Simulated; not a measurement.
Ds0.375+, configuration [Ne] 3s2 3p5.625 3d10 4s2 4p6 4d10 4f14 5s2 5p6 5d10 5f14 6s2 6p6 6d9 7s1 (fractional occupations, a model configuration). All-electron calculation, Dirac Kohn-Sham, PBE, spin-unpolarised, spherical densities, point nucleus; open shells are shared between the two j in proportion to 2j + 1. Program: a radial shooting solver on a logarithmic mesh with Libxc functionals.

X-ray form factor f0, the Fourier transform of the density (f0(0) = 109.625):

sin(theta)/lambda (1/angstrom)  f0 (electrons)
0.05                                   108.277
0.1                                    104.667
0.15                                    99.742
0.2                                     94.367
0.25                                    89.062
0.3                                     84.054
0.4                                     75.122
0.5                                     67.536
0.6                                     61.090
0.8                                     50.934
1                                       43.538
1.25                                    36.875
1.5                                     31.873
2                                       24.122

Cost: the run behind this needed 0.22 s of wall time on one thread of Arm Neoverse V2. The host was shared, so the time is rough.
